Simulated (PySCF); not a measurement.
Mean harmonic wavenumber (cm⁻¹) of eight silicon and germanium compounds: PBE-D3(BJ) beside PBE0-D3(BJ), computed with PySCF for isolated molecules in the bases named; differences from unrounded values. The eight are the first of their class met in an unordered collection, after screening for sound electronic states; none was chosen by its value. Each level has its own optimised geometry.

| molecule | basis | PBE0-D3(BJ) | PBE-D3(BJ) | difference |
|---|---|---|---|---|
| Si(Cl)(H)2(OAc) (C2H5ClO2Si), SMILES CC(=O)O[SiH2]Cl | def2-SVP | 1163 | ___ | ___ |
| BGeH5O2S, SMILES OB(O)[S][GeH3] | def2-SVP | 1106 | 1063 | -42 |
| C₃H₉NSi, SMILES [SiH3][C@H]1CCN1 | def2-SVP | 1399 | 1350 | -49 |
| C2H8O2Si, SMILES O(C)[Si@@H](C)O | def2-SVP | 1366 | 1321 | -46 |
| CH₆ClFSi₂, SMILES [SiH3][Si@](C)(Cl)F | def2-SVP | 1086 | 1052 | -34 |
| Si(F)2(Br)(NH2) (BrF2H2NSi), SMILES N[Si](F)(F)Br | def2-SVP | 980 | ___ | ___ |
| N-dimethylsilylethanamine (C4H13NSi), SMILES CCN[SiH](C)C | def2-SVP | 1422 | ___ | ___ |
| C2H11NSi3, SMILES [SiH3]N1[SiH2]CC[SiH2]1 | def2-SVP | 1188 | 1149 | -39 |

Problem. Fill in the missing entries. (The exact figures need the calculation; the answer reports its results.)

Solution. 
- Si(Cl)(H)2(OAc) (C2H5ClO2Si), SMILES CC(=O)O[SiH2]Cl, PBE-D3(BJ): 1120
- Si(Cl)(H)2(OAc) (C2H5ClO2Si), SMILES CC(=O)O[SiH2]Cl, difference: -43
- N-dimethylsilylethanamine (C4H13NSi), SMILES CCN[SiH](C)C, PBE-D3(BJ): 1378
- N-dimethylsilylethanamine (C4H13NSi), SMILES CCN[SiH](C)C, difference: -44
- Si(F)2(Br)(NH2) (BrF2H2NSi), SMILES N[Si](F)(F)Br, PBE-D3(BJ): 951
- Si(F)2(Br)(NH2) (BrF2H2NSi), SMILES N[Si](F)(F)Br, difference: -29

PBE-D3(BJ) lies below PBE0-D3(BJ) in 8 and above it in 0 of the eight; the mean signed difference is -41 and the largest -49 cm⁻¹.
